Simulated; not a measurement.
`[SiH3]S[SiH2]Cl` + `C[O][Ge]([F])([F])[F]` → `CO[SiH2]S[SiH2]Cl` + `[F][GeH]([F])[F]`  (redistribution)

Gas-phase electronic energies from the program, PBE0-D4/def2-TZVP geometries. CCSD(T)/CBS is the MP2 limit (def2-TZVPP, def2-QZVPP) plus CCSD(T) − MP2 in def2-TZVPP, frozen cores. Functionals use def2-TZVPP. B3LYP here is the variant with VWN-RPA as its local correlation; programs differ in this. For Ge outer-core shells are correlated without core-valence functions, which leaves a few kJ/mol of doubt a bond. Scalar relativity is left out up to krypton. One conformer a species, not always the lowest.

`[SiH3]S[SiH2]Cl`:

```xyz
9

Si    0.244   -0.983    1.260
S    -0.572    0.982    0.968
Si   -0.228    1.139   -1.116
Cl   -1.173   -0.354   -2.167
H     1.411   -1.173    0.363
H     0.663   -1.049    2.680
H    -0.774   -2.024    0.985
H     1.213    1.023   -1.431
H    -0.784    2.440   -1.542
```

`C[O][Ge]([F])([F])[F]`:

```xyz
9

C     0.717    1.218    0.210
O    -0.298    0.364    0.731
Ge   -0.720   -1.093   -0.089
F    -1.298   -0.812   -1.669
F    -1.937   -1.879    0.792
F     0.602   -2.158   -0.251
H     0.805    2.056    0.901
H     0.448    1.600   -0.778
H     1.681    0.704    0.152
```

`CO[SiH2]S[SiH2]Cl`:

Z-matrix (Å, degrees):
```
C
O 1 1.411
H 1 1.092 2 108.8
H 1 1.093 2 109.8 3 119.0
H 1 1.095 2 111.9 3 -120.4
Si 2 1.630 1 126.8 3 129.6
S 6 2.148 2 112.6 1 108.0
H 6 1.484 2 109.1 1 -14.4
H 6 1.479 2 109.7 1 -137.3
Si 7 2.115 6 99.6 2 -45.0
Cl 10 2.060 7 112.2 6 -55.3
H 10 1.478 7 106.8 6 -173.9
H 10 1.478 7 112.0 6 63.9
```

`[F][GeH]([F])[F]`:

Cartesian coordinates in Å:
```
F 0.421 0.320 1.590
Ge 0.011 -0.085 -0.017
F 0.966 0.911 -1.023
F -1.606 0.414 -0.241
H 0.207 -1.560 -0.309
```

Question: Is it downhill or uphill in electronic energy at CCSD(T)/CBS, and by how much? (Best estimate.)

Answer: the program gave: Downhill: ΔE = -64.3 kJ/mol.

Question: What do these levels give: B3LYP-D4, ωB97X-V, ωB97M-V, PBE, PBE0, HF/def2-TZVPP, SCS-MP2/def2-TZVPP, CCSD/def2-TZVPP, CCSD(T)/def2-TZVPP, HF/def2-QZVPP, MP2/def2-QZVPP, HF/CBS(def2)? (Estimate.)

Answer: Computed: B3LYP-D4 -70.4, ωB97X-V -64.0, ωB97M-V -68.1, PBE -61.0, PBE0 -61.2, HF/def2-TZVPP -57.2, SCS-MP2/def2-TZVPP -59.8, CCSD/def2-TZVPP -58.5, CCSD(T)/def2-TZVPP -58.6, HF/def2-QZVPP -57.9, MP2/def2-QZVPP -65.8, HF/CBS(def2) -58.0 kJ/mol.

Largest T1 diagnostic among the species: 0.012.

The D4 term adds −6.7 kJ/mol with B3LYP and −4.2 kJ/mol with PBE0; it sums over pairs of atoms, weighted by their polarisabilities, and B3LYP, whose exchange is more repulsive, gets the larger term.

Wall-clock times of runs on species here (5 to 13 atoms): PBE0-D4/def2-TZVPP single point (4 runs), 1.6 to 24 s each on 2 threads, plus one NVIDIA H100 GPU for one of the runs; wB97X-V/def2-TZVPP single point (4 runs), 3 to 27 s each on 2 threads, plus one NVIDIA H100 GPU for one of the runs; wB97M-V/def2-TZVPP single point (4 runs), 4.6 to 34 s each on 2 threads, plus one NVIDIA H100 GPU for one of the runs; B97M-V/def2-TZVPP single point (2 runs), 4 to 41 s each on 2 threads; CCSD(T)/def2-TZVPP single point (4 runs), 2.3 to 98 s each on 2 threads, plus one NVIDIA H100 GPU for 3 of the runs; PBE0-D4/def2-TZVP relaxation (4 runs), 9.5 s to 2.7 min each on 2 threads, plus one NVIDIA H100 GPU for 2 of the runs. The processor was AMD EPYC 7R13 (where recorded). Some hosts and some GPUs were shared with other jobs. The program was a development build.
